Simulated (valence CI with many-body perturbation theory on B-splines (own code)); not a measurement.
**Mt LXXI: key properties**

Calculated by relativistic CI+MBPT: three valence electrons over a frozen Dirac-Fock core [Kr], a basis of 7 s, 7 p, 8 d, 6 f, 4 g, 1 h functions for each j, with the one-electron correlation potential Σ1 (screened to all orders), the two-electron term Σ2, the three-electron term Σ3, Breit, model QED; selected single and double excitations, second order for the rest, scaled by the run's own slope (own B-spline code, finite nucleus).

No measured spectrum was set against this ion. As an estimate, large intervals hold to a few tenths of a per cent, small ones and those within an open d or f shell to about a per cent. The list stops below the first excitations out of the core. Only levels of the ground parity were solved; by the run's estimate the other parity begins above the list, which can be wrong where configurations are misplaced.

Levels are named by their leading jj configuration (3d3/2^4 stands for four electrons in 3d with j = 3/2), which in mixed levels can hold well under half, so a name can repeat and another be missing.

Rates and lifetimes use the calculated energies. Strong lines usually hold to 10 to 20 %, long lifetimes can be off by a factor of two.

**Question.** What is the ground level?

**Answer.** (4d3/2^3) J=3/2, composition 44 % 4d3 2D + 37 % 4d3 4F + 13 % 4d3 2P, g = 0.764.

**Question.** What is the ionisation energy?

**Answer.** 5257.5 eV; NIST lists 5250 ± 60 eV (theoretical).

**Question.** How well does LS coupling describe the low levels?

**Answer.** Among the lowest 7 levels the leading LS term, summed over configurations, holds 53 % on average. For single configurations the figures are 53 % in LS and 100 % in jj coupling. Terms mix most in the J = 3/2 level at 137.41 eV, where the leading one holds 38 %.

The run behind this took 53 s on one thread of Arm Neoverse N1. The host was shared, so the time is rough.
